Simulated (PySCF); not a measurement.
Ions at one geometry of [Pb(mal)]3+

PySCF 2.14.0, RKS PBE0, Pb def2-SVP with ECP60, O def2-SVP, C def2-SVP, H def2-SVP; non-relativistic Hamiltonian with scalar-relativistic core potentials where named; density fitting; no spin-orbit coupling; singlets restricted, open shells unrestricted. The geometry is relaxed for charge +3, singlet, vacuum (a saddle point, kept by symmetry):

```xyz
9

Pb    0.0000    0.0000   -1.3429
O     1.3480    0.0000    1.1263
O    -1.3480    0.0000    1.1263
C     1.3502    0.0000    2.3375
C    -1.3502    0.0000    2.3375
C     0.0000    0.0000    3.0788
H     2.2777    0.0000    2.9533
H    -2.2777    0.0000    2.9533
H     0.0000    0.0000    4.1927
```

Energies count from the relaxed state; an electron taken off or put on is at rest in vacuum. Charges and spins are Mulliken's.

```tsv
state	energy (eV)	spin squared	charge on Pb1 (e)	spin on Pb1 (e)	dipole about the centre of mass (D)
charge +3, singlet, vacuum	0.00	0.00	1.83	0.00	16.01
charge +2, doublet, vacuum	-18.55	0.76	1.68	0.02	4.15
```

Q: What does the state charge +4, doublet, vacuum give?

A: energy (eV) 24.85, spin squared 0.76, charge on Pb1 (e) 1.91, spin on Pb1 (e) -0.01, dipole about the centre of mass (D) 27.08.

With an electron taken off (doublet) the charges change, summed by element, by Pb +0.08 e, O +0.37 e, C +0.27 e, H +0.27 e. The vertical ionisation energy is 24.85 eV, against −ε(HOMO) = 22.58 eV of the relaxed state. The level lies 2.3 eV too high, as is usual for semilocal functionals and global hybrids, which keep a self-interaction error.

With an electron put on (doublet) the charges change, summed by element, by Pb -0.15 e, O -0.24 e, C -0.36 e, H -0.26 e. The vertical electron affinity is 18.55 eV, against −ε(LUMO) = 20.70 eV of the relaxed state.

Open shells may have lower solutions than those found.

The gap of the closed shell is small, and it wasn't tested for a lower spin-broken solution at this geometry.

Time and hardware: 4 timed runs behind this (inputs of 9 atoms) took 4.3 to 47 s of wall time each, on 2 threads of Arm Neoverse V1. The hosts were shared with other jobs.
